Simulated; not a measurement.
Level of theory: frozen-core CCSD(T)/def2-TZVPP // B3LYP-D3(BJ)/def2-TZVP.

Input:
```yaml
crystal:
  periodic: [false, false, false]
  atoms:
    - { symbol: C, position_ang: [2.078337, 0.152037, -0.09028] }
    - { symbol: C, position_ang: [0.981155, -0.359831, 0.482229] }
    - { symbol: N, position_ang: [-0.32464, 0.053989, 0.322412] }
    - { symbol: C, position_ang: [-0.596981, 1.078935, -0.658437] }
    - { symbol: C, position_ang: [-1.366001, -0.938373, 0.498615] }
    - { symbol: H, position_ang: [2.048788, 0.954034, -0.813204] }
    - { symbol: H, position_ang: [3.049074, -0.230533, 0.186377] }
    - { symbol: H, position_ang: [1.081881, -1.180516, 1.184887] }
    - { symbol: H, position_ang: [-1.63805, 1.389755, -0.574923] }
    - { symbol: H, position_ang: [0.037359, 1.946675, -0.474354] }
    - { symbol: H, position_ang: [-0.415998, 0.735908, -1.688116] }
    - { symbol: H, position_ang: [-1.109995, -1.592733, 1.3319] }
    - { symbol: H, position_ang: [-2.31207, -0.445887, 0.729226] }
    - { symbol: H, position_ang: [-1.512858, -1.563459, -0.394581] }
basis:
  gaussian: { orbitals: def2-TZVPP }
correlation:
  method: ccsd_t
```

Output:

```
WARN dft: RAYON_NUM_THREADS=2 ignored (pool sized by the plan → 2); use --threads N
Functional definition: HF
1646 factors; integrals over basis functions are off by at most 1.1e-3 eV
mean field evaluation 1: about -5743.1827 eV, gradient 3.6e1 eV
mean field evaluation 2: about -5743.4578 eV, gradient 3.6e1 eV
mean field evaluation 4: about -5747.1144 eV, gradient 4.1e0 eV
mean field evaluation 8: about -5747.1696 eV, gradient 3.5e-1 eV
mean field evaluation 16: about -5743.1818 eV, gradient 3.6e1 eV
mean field -5747.17023191 eV, -211.2046104509 hartree, gradient 2.7e-6 eV, S^2 0.000000; 0 other end points of the search recorded, 0 dependent functions left out
5 core orbitals not correlated
reference -5747.17023191 eV, -211.2046104509 hartree; 15, 15 occupied and 261, 261 virtual orbitals, 1646 factors
second order -24.30309554 eV of doubles, -0.00000000 eV of singles
cycle   1  -24.81431498 eV  change   -5.1e-1 eV  update   1.0e-1
cycle   2  -25.41704454 eV  change   -6.0e-1 eV  update   3.0e-2
cycle   3  -25.54359412 eV  change   -1.3e-1 eV  update   1.5e-2
cycle   4  -25.53700690 eV  change    6.6e-3 eV  update   4.0e-3
cycle   5  -25.53640293 eV  change    6.0e-4 eV  update   2.1e-3
cycle   6  -25.53687246 eV  change   -4.7e-4 eV  update   6.2e-4
cycle   7  -25.53657870 eV  change    2.9e-4 eV  update   2.8e-4
cycle   8  -25.53652789 eV  change    5.1e-5 eV  update   1.1e-4
cycle   9  -25.53654285 eV  change   -1.5e-5 eV  update   4.3e-5
cycle  10  -25.53652439 eV  change    1.8e-5 eV  update   1.5e-5
perturbative correction -1.08362928 eV, -0.0398226415 hartree
Total energy: -5773.79038558 eV, -212.1828830543 hartree
```

Cost: very roughly 30 core-minutes.
